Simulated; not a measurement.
`C#CC([SiH3])[SiH3]` + H₂ → `C#CC[SiH3]` + SiH₄  (hydrogenolysis of a C–Si bond)

Isolated molecules relaxed with PBE0-D4/def2-TZVP; ΔE leaves out vibrations. CCSD(T)/CBS adds triple-zeta CCSD(T) − MP2 to the extrapolated MP2 energy (def2 sets, frozen cores). This one scheme is used for every species. Functionals use def2-TZVPP.

CCSD(T)/CBS gives -0.15 eV.

**Question.** Another level gave -0.15 eV. Which?
A. MP2/def2-TZVPP
B. ωB97X-V/def2-TZVPP
C. r2SCAN-D4/def2-TZVPP
D. PBE0/def2-TZVPP

**Answer.** C. r2SCAN-D4 -0.15, ωB97X-V -0.21, MP2/def2-TZVPP -0.09, PBE0 -0.26 eV.

Largest T1 diagnostic among the species: 0.012.

The D4 term adds +0.16 eV with B3LYP and +0.09 eV with PBE0; it sums over pairs of atoms, weighted by their polarisabilities, and B3LYP, whose exchange is more repulsive, gets the larger term. In def2-TZVPP, CCSD(T) changes the Hartree–Fock value by +0.31 eV (the triples alone add +0.06 eV) and MP2 changes it by +0.41 eV.

B3LYP here is the variant with VWN-RPA as its local correlation; programs differ in this.

CCSD(T)/CBS has its own doubt, a few kJ/mol and more with outer-core shells, so smaller differences from it don't rank the levels.

Wall times of runs on species here (2 to 13 atoms): PBE0-D4/def2-TZVPP single point (4 runs), 0.05 to 4.1 s each; CCSD(T)/def2-TZVPP single point (4 runs), 0.1 s to 3.4 min each. They ran on 2 to 4 threads of AMD EPYC 9R14 or Arm Neoverse V1 (where recorded). Some hosts were shared, so the times are rough. The program was a development build.
